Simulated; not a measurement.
Problem. These are the eigenvalues of the occupied orbitals of an atom or ion with whole-number occupations (Ry). Method: Dirac Kohn-Sham, PBE, spin-unpolarised, spherical densities, finite nucleus; Fermi nuclear charge, rms radius of each element as measured or else 0.836 A^(1/3) + 0.57 fm; computed with a radial shooting solver on a logarithmic mesh with Libxc functionals.

orbital  eigenvalue
1s1/2     -7847.011
2s1/2     -1447.630
2p1/2     -1395.532
2p3/2     -1156.700
3s1/2     -361.3110
3p1/2     -337.3957
3p3/2     -282.8638
3d3/2     -244.1043
3d5/2     -232.8519
4s1/2     -90.13681
4p1/2     -79.42643
4p3/2     -65.45840
4d3/2     -48.15200
4d5/2     -45.56190
4f5/2     -22.88596
4f7/2     -22.23363
5s1/2     -19.71845
5p1/2     -15.68134
5p3/2     -12.54929
5d3/2      -6.64496
5d5/2      -6.19123
6s1/2      -3.47557
6p1/2      -2.35488
6p3/2      -1.85747
6d3/2      -0.63180
6d5/2      -0.59586
7p1/2      -0.46869
7p3/2      -0.40987

Which element is it, and in what charge state? The configuration may be excited. Open shells, if any, are shared by 2j + 1.

Solution. Z = 89, actinium, charge +1: Ac+ in [Rn] 6d1 7p1. The list shows which subshells hold electrons but not how many an open one holds; the 1s level, -3923.5 hartree, gives Z - s = 88.6 by -(Z - s)^2/2, which with screening and relativity narrows Z to a few neighbours, and the depths of the outer levels then fix element, charge and occupations together.

The calculation behind this needed 0.21 s of wall time on one thread (processor not recorded).
